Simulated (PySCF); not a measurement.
Isomers of C8H12O, mass 124.089 u with the commonest isotopes. The calculation used PBE0/pcSseg-1 in PySCF (dipole) on a GFN2-xTB geometry, gas phase. One conformer each, none proved a minimum here; rigid rotors.

Question: Order these by rotational constant A, largest first.
A. `[CH3:1][CH:2]([CH3:3])[C:4]1=[CH:5][C:6](=[O:7])[CH2:8][CH2:9]1` with C1–C2–C4–C5 -22°
B. `[CH3:1][CH2:2][O:3][C:4]1=[CH:5][CH2:6][CH:7]=[CH:8][CH2:9]1` with C1–C2–O3–C4 180°, C2–O3–C4–C5 0°
C. `[CH2:1]=[CH:2][C:3](=[CH2:4])[C:5](=[CH2:6])[O:7][CH2:8][CH3:9]` with C1–C2–C3–C4 -33°, C2–C3–C5–C6 -26°, C3–C5–O7–C8 178°, C5–O7–C8–C9 -178°
D. `[CH3:1][O:2][CH2:3][C@:4]12[CH2:5][C@@H:6]3[C@H:7]([CH2:8]1)[C@H:9]23` with C1–O2–C3–C4 180°, O2–C3–C4–C5 66°
E. 3-tert-butylfuran, `CC(C)(C)c1ccoc1`

Answer: D (4445 MHz), B (4353 MHz), C (4075 MHz), A (3212 MHz), E (3112 MHz).

Question: Order these by dipole moment, smallest first.
A. `[CH2:1]=[CH:2][C:3](=[CH2:4])[C:5](=[CH2:6])[O:7][CH2:8][CH3:9]` with C1–C2–C3–C4 -33°, C2–C3–C5–C6 -26°, C3–C5–O7–C8 178°, C5–O7–C8–C9 -178°
B. `[CH3:1][CH:2]([CH3:3])[C:4]1=[CH:5][C:6](=[O:7])[CH2:8][CH2:9]1` with C1–C2–C4–C5 -22°
C. `CC(C)(C)C1=COC=C1` (3-tert-butylfuran)
D. `[CH3:1][O:2][CH2:3][C@:4]12[CH2:5][C@@H:6]3[C@H:7]([CH2:8]1)[C@H:9]23` with C1–O2–C3–C4 180°, O2–C3–C4–C5 66°

Answer: C (0.89 D), A (1.04 D), D (1.37 D), B (4.48 D).

Question: Order these by radius of gyration √(Σ m r²/M), smallest first.
A. `[CH2:1]=[CH:2][C:3](=[CH2:4])[C:5](=[CH2:6])[O:7][CH2:8][CH3:9]` with C1–C2–C3–C4 -33°, C2–C3–C5–C6 -26°, C3–C5–O7–C8 178°, C5–O7–C8–C9 -178°
B. `[CH3:1][O:2][CH2:3][C@:4]12[CH2:5][C@@H:6]3[C@H:7]([CH2:8]1)[C@H:9]23` with C1–O2–C3–C4 180°, O2–C3–C4–C5 66°
C. 3-tert-butylfuran, `CC(C)(C)c1ccoc1`
D. `[CH3:1][CH2:2][O:3][C:4]1=[CH:5][CH2:6][CH:7]=[CH:8][CH2:9]1` with C1–C2–O3–C4 180°, C2–O3–C4–C5 0°
E. `[CH3:1][CH:2]([CH3:3])[C:4]1=[CH:5][C:6](=[O:7])[CH2:8][CH2:9]1` with C1–C2–C4–C5 -22°

Answer: C (2.068 Å), B (2.134 Å), E (2.231 Å), D (2.337 Å), A (2.420 Å).

```tsv
SMILES	point group	Ia (u·Å²)	Ib (u·Å²)	Ic (u·Å²)	κ	μa (D)	μb (D)	μc (D)
C=CC(=C)C(=C)OCC	C1	124.03	612.52	716.60	-0.93	0.94	0.43	0.11
CC(C)C1=CC(=O)CC1	C1	157.34	495.27	582.28	-0.87	3.84	2.20	0.72
CCOC1=CCC=CC1	Cs	116.10	567.92	671.49	-0.92	0.52	0.80	0.00
CC(C)(C)c1ccoc1	Cs	162.39	423.37	475.56	-0.87	0.79	0.42	0.00
COC[C@]12C[C@@H]3[C@H](C1)[C@@H]32	Cs	113.69	497.38	518.71	-0.98	0.45	0.00	1.29
```

Timing: 5 timed runs behind this (PBE0/pcSseg-1 NMR shielding; inputs of 21 atoms) took 37 s to 2.3 min of wall time each (median 43 s), on one thread of Intel Xeon at 2.5 GHz (where recorded). Some hosts were shared, so the times are rough.
